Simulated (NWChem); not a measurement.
Molecule: AlH$_{5}$SO; SMILES of its parts S.[OH][AlH2]

```xyz
8

Al     0.7468    -0.8839    -0.0310
H      1.1405    -1.1441    -1.5550
H      1.8306    -0.7947     1.1315
O     -0.8674    -1.2807     0.4738
H     -1.4498    -1.8317    -0.0520
S      0.1295     1.6723    -0.0551
H     -1.0699     1.1806     0.3403
H      0.5330     1.8950     1.2153
```
Atoms are numbered in this order, from 1.

Program: NWChem. Geometry: optimised at PBE0/def2-SVP. B3LYP is NWChem's, with the RPA form of VWN correlation. Atomic charges in e: unrestrained fits to the electrostatic potential beside Mulliken populations; buried atoms are poorly determined by the fit.

**Question.** Estimate the computed values for B3LYP/def2-SVP. Quantities: ESP Al1; Mulliken Al1; ESP O4; Mulliken O4; ESP S6; Mulliken S6; relative RMS misfit of the potential (%).

**Answer.** 
```
Quantity                                  Value
----------------------------------------  -----
ESP Al1                                    0.83
Mulliken Al1                               0.56
ESP O4                                    -0.79
Mulliken O4                               -0.49
ESP S6                                    -0.19
Mulliken S6                               -0.04
relative RMS misfit of the potential (%)     27
```
